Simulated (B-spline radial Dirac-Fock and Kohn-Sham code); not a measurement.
Electron momentum distribution of Es¹⁶⁺: Compton profiles

System: the Es¹⁶⁺ ion, configuration [Xe] 4f14 5d10 5f3 6s2.

The computed values come from a B-spline atomic structure program: the impulse approximation on relativistic Hartree-Fock (Dirac-Fock) wave functions, averaged over the configuration. pz is in atomic units of momentum; subshell profiles are per electron, for a selection of subshells; open shells are spread over both j values by their weights.

```csv
pz,J total,J 3p1/2,J 4s1/2,J 5f5/2,J 6s1/2
0,5.831,0.0303,0.102,0.109,0.354
0.2,5.806,0.0303,0.101,0.109,0.344
0.3,5.775,0.0303,0.101,0.109,0.331
0.4,5.734,0.0303,0.101,0.109,0.314
0.5,5.684,0.0303,0.100,0.109,0.294
0.6,5.626,0.0303,0.0995,0.109,0.270
0.8,5.495,0.0303,0.0979,0.109,0.220
1,5.355,0.0303,0.0959,0.109,0.170
1.2,5.216,0.0303,0.0936,0.109,0.127
1.4,5.084,0.0303,0.0909,0.109,0.0931
1.6,4.960,0.0303,0.0878,0.108,0.0703
1.8,4.841,0.0303,0.0845,0.108,0.0570
2,4.720,0.0303,0.0810,0.107,0.0509
2.5,4.381,0.0303,0.0715,0.101,0.0488
3,3.970,0.0302,0.0614,0.0904,0.0440
4,3.107,0.0300,0.0423,0.0596,0.0196
5,2.479,0.0296,0.0274,0.0313,0.00816
7,1.830,0.0281,0.0130,0.00630,0.00634
10,1.195,0.0238,0.0110,0.00269,0.00132
15,0.6020,0.0137,0.00544,0.00175,0.000768
20,0.3479,0.00591,0.00148,0.000636,0.000195
30,0.1434,0.00125,0.000990,6.71e-05,8.57e-05
40,0.07011,0.00107,0.000396,8.37e-06,3.73e-05
60,0.02337,0.000634,4.03e-05,< 1e-6,3.46e-06
100,0.005791,0.000111,2.69e-05,< 1e-6,2.22e-06
```

J(0) = 5.831. The 5d5/2 subshell gives the largest part, 12 %.

Mean momentum ⟨p⟩ by subshell (a.u.): 1s1/2 129, 2s1/2 45.8, 2p1/2 59.0, 2p3/2 45.1, 3s1/2 22.4, 3p1/2 26.6, 3p3/2 22.4, 3d3/2 26.9, 3d5/2 25.7, 4s1/2 12.0, 4p1/2 13.6, 4p3/2 11.9, 4d3/2 13.4, 4d5/2 12.9, 4f5/2 14.3, 4f7/2 14.1, 5s1/2 6.32, 5p1/2 6.82, 5p3/2 6.08, 5d3/2 6.42, 5d5/2 6.20, 5f5/2 6.02, 5f7/2 5.94, 6s1/2 3.57.
